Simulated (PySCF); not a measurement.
Al(H)3(OH2) (AlH5O), SMILES O.[AlH3] (of its parts, which are bonded in the computed structure), neutral, multiplicity 1.

The structure is a stationary point at TPSSh-D3(BJ)/def2-TZVP.

These are ωB97X/def2-TZVPD in PySCF values and carry that method's errors.

Symmetry labels are those of the subgroup Cs that the program uses (full group Cs).

### Question
List the valence orbital energies around the gap with their symmetry. (The exact figures need the calculation; the answer reports its results.)

### Answer

| orbital | symmetry | energy (eV) |
|---|---|---|
| HOMO−7 | A' | -74.78 |
| HOMO−6 | A' | -33.70 |
| HOMO−5 | A" | -20.19 |
| HOMO−4 | A' | -17.36 |
| HOMO−3 | A' | -15.02 |
| HOMO−2 | A' | -12.85 |
| HOMO−1 | A" | -10.24 |
| HOMO | A' | -10.08 |
| LUMO | A' | 0.74 |
| LUMO+1 | A' | 2.00 |
| LUMO+2 | A' | 2.54 |
| LUMO+3 | A" | 2.54 |
